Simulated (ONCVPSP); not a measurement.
astatine (At) ONCV: all-electron and pseudo phase curves

ONCVPSP 4.0.1 input, shortened (lines: element, Z, core and valence counts, functional; n l f; lmax; l rc ep ncon nbas qcut; lloc lpopt rc5 dvloc0; l nproj debl; icmod fcfact rcfact), Wu-Cohen, scalar-relativistic:

```
  At 85.00   12    3  -118130      upf
    1    0    2.00
    2    0    2.00
    2    1    6.00
    3    0    2.00
    3    1    6.00
    3    2   10.00
    4    0    2.00
    4    1    6.00
    4    2   10.00
    4    3   14.00
    5    0    2.00
    5    1    6.00
    5    2   10.00
    6    0    2.00
    6    1    5.00
    2
    0    1.85    0.00    3    7    3.80
    1    1.85    0.00    4    8    4.70
    2    1.85    0.00    4    9    8.20
    0    5    1.85    0.00
    0    0    2.70
    1    1    2.50
    2    1    3.20
    3    5.50    1.30
```

The phase is arctan(r·R′/R) of the radial function R(r), unwrapped; energies in Ha, scanned from -3 to 5 Ha. A pole is an energy at which the radial function vanishes at the test radius. The pseudo phase is shifted by a multiple of π to meet the all-electron one at the reference energy, and phase errors are pseudo minus all-electron; the curves can meet again beyond the range given. Levels narrower than the energy grid can be missing from the lists of poles.

Question: For each channel, where are the poles, and over which energies does the pseudopotential scatter like the atom?

Answer:

```tsv
channel	radius (bohr)	reference energy (Ha)	poles, all-electron	poles, pseudo	unbroken range about the reference energy with phases within 0.05 rad	phase error 1 Ha above the reference energy (rad)
s	1.88	-0.71	1.53	1.28	below 2.0	-0.009
p	1.88	-0.25	3.19	2.43	below 2.1	-0.024
d	1.88	-1.45	-1.15	-1.14	below 0.0	+0.022
```

Phases in the d channel:

| E (Ha) | all-electron | pseudo |
| --- | --- | --- |
| -2.98 | 1.209 | 1.214 |
| -2.54 | 1.106 | 1.116 |
| -2.10 | 0.795 | 0.818 |
| -1.66 | -0.830 | -0.821 |
| -1.22 | -1.531 | -1.529 |
| -0.78 | -1.708 | -1.696 |
| -0.34 | -1.819 | -1.793 |
| 0.10 | -1.935 | -1.881 |
| 0.54 | -2.101 | -1.985 |
| 0.98 | -2.411 | -2.138 |
| 1.42 | -3.053 | -2.398 |
| 1.86 | -3.801 | -2.874 |
| 2.30 | -4.194 | -3.515 |
| 2.74 | -4.382 | -3.975 |
| 3.18 | -4.488 | -4.222 |
| 3.62 | -4.556 | -4.362 |
| 4.06 | -4.605 | -4.450 |
| 4.50 | -4.643 | -4.510 |
| 4.94 | -4.674 | -4.554 |

Timing: the ONCVPSP run behind this took 4.3 s of wall time on one thread (processor not recorded).
